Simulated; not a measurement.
Reactions of Al₂GeH₇N (`[NH2][AlH][AlH][GeH3]`).

Calculated with an electronic-structure code (gas phase, PBE0-D4/def2-TZVP geometries, no zero-point term in ΔE). CCSD(T)/CBS is the MP2 limit (def2-TZVPP, def2-QZVPP) plus CCSD(T) − MP2 in def2-TZVPP, frozen cores. This one scheme is used for every species, atoms too. For atomizations the MP2-based limit and the directly extrapolated one differ by several kJ/mol either way, and by 10 to 25 for some Ge, Se and Sn compounds, so smaller differences from it don't rank the levels. Open shells (•) are unrestricted, without spin–orbit coupling. Spin–orbit coupling would lower the free atoms: a little for Al; clearly for Ge. Bonds to Ge are less sure, by a few kJ/mol each and by 10 to 20 or more in all where they break to atoms, as the def2 sets lack core-valence functions. Scalar relativity is left out up to krypton. Each species was taken in one conformer, which may not be the lowest.

| reaction | CCSD/CBS(def2) (kcal/mol) | CCSD(T)/def2-SVP (kcal/mol) | HF/CBS(def2) (kcal/mol) |
| --- | --- | --- | --- |
| `[NH2][AlH][AlH][GeH3]` + SiH₄ → `[SiH3][AlH][GeH3]` + `[NH2][AlH2]` | 0.5 | 0.1 | 0.7 |
| `[NH2][AlH][AlH][GeH3]` → 2 Al• + Ge• + 7 H• + N• | 709.6 | 664.5 | 513.7 |
| `[NH2][AlH][AlH][GeH3]` + `S[SiH2]Cl` → `Cl[SiH2][S][GeH3]` + `[NH2][AlH][AlH2]` | -2.6 | -1.6 | -5.1 |
| `[NH2][AlH][AlH][GeH3]` + `C=N` → `C=[N][AlH][NH2]` + `[AlH2][GeH3]` | -13.9 | -13.7 | -17.9 |
| `[NH2][AlH][AlH][GeH3]` + `BO` → `B[O][AlH][NH2]` + `[AlH2][GeH3]` | -31.2 | -30.6 | -36.9 |
| `[NH2][AlH][AlH][GeH3]` + H–F → `[F][AlH][GeH3]` + `[NH2][AlH2]` | -43.7 | -46.1 | -49.4 |
| `[NH2][AlH][AlH][GeH3]` → `[NH2][AlH][AlH2]` + `[GeH2]` | 48.0 | 47.0 | 39.6 |
| `[NH2][AlH][AlH][GeH3]` + H₂O → `[NH2][AlH][OH]` + `[AlH2][GeH3]` | -30.5 | -31.2 | -35.3 |
| `[NH2][AlH][AlH][GeH3]` + `BS` → `B[S][AlH][NH2]` + `[AlH2][GeH3]` | -22.1 | -21.2 | -24.0 |
| `[NH2][AlH][AlH][GeH3]` + HCl → `[Cl][AlH][GeH3]` + `[NH2][AlH2]` | -39.3 | -40.1 | -43.7 |

Give the CCSD(T)/CBS values in the same order. (An estimate is asked.)

The program gave: 0.6, 718.0, -2.7, -13.2, -30.2, -42.8, 49.5, -29.7, -22.0, -38.7 kcal/mol.

Largest T1 diagnostic: 0.018, for Al•.

Wall times of runs on species here (2 to 11 atoms): CCSD(T)/def2-SVP single point (21 runs), 0.1 to 16 s each on 2 to 4 threads; CCSD(T)/def2-TZVPP single point (21 runs), 0.25 s to 3.6 min each on 2 to 4 threads, plus one NVIDIA H100 GPU for one of the runs; PBE0-D4/def2-TZVP relaxation (21 runs), 0.65 s to 1.7 min each on 2 to 4 threads; PBE0-D4/def2-TZVP vibrational analysis (21 runs), 0.8 s to 7.1 min each on 2 to 4 threads. They ran on various AMD EPYC, Arm Neoverse and Intel Xeon processors (where recorded). Some hosts and some GPUs were shared with other jobs. The program was a development build.
